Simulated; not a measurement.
Ionisation ladder of dysprosium, from Dy XLVI to Dy LII. Each ion is in the ground configuration listed by NIST, and IE = E(next ion) - E(this ion). Method: scalar-relativistic Kohn-Sham, PBE, spin-unpolarised, spherical densities, finite nucleus; Fermi nuclear charge, rms radius 5.2218 fm; computed with a radial shooting solver on a logarithmic mesh with Libxc functionals.

species    configuration  IE, Delta-SCF (eV)  -e(HOMO) (eV)  HOMO  <r> HOMO (bohr)  IE, NIST (eV)    kind  error (eV)
Dy XLVI         [Ar] 3d3              3703.2         3644.8    3d            0.193           3725  theory       -21.8
Dy XLVII        [Ar] 3d2              3823.6         3764.6    3d            0.191           3852  theory       -28.4
Dy XLVIII       [Ar] 3d1              3945.3         3885.7    3d            0.190           3970  theory       -24.7
Dy XLIX             [Ar]              4370.9         4318.7    3p            0.213           4303  theory       +67.9
Dy L        [Ne] 3s2 3p5              4480.0         4427.4    3p            0.212           4407  theory       +73.0
Dy LI       [Ne] 3s2 3p4              4589.5         4536.6    3p            0.211           4523  theory       +66.5
Dy LII      [Ne] 3s2 3p3              4699.5         4646.3    3p            0.210           4629  theory       +70.5

Reference values: NIST Atomic Spectra Database (exp. = measured, semi-emp. = semi-empirical, theory = theoretical value adopted there). The ionisation energy per charge of the ion left behind rises most, in proportion, at Dy XLIX ([Ar]), from 82.194 to 89.202 eV. Spin polarisation and multiplet splitting are left out, so open shells lie too high by an amount that depends on their filling. Spin-orbit splitting is averaged out at the scalar-relativistic level.

Beside tabulated values, note that spin-unpolarised runs miss the spin-polarisation part of the exchange energy of open shells.

Timing: 8 timed runs behind this took 0.05 to 2.6 s of wall time each (median 0.06 s), on one thread (processor not recorded).
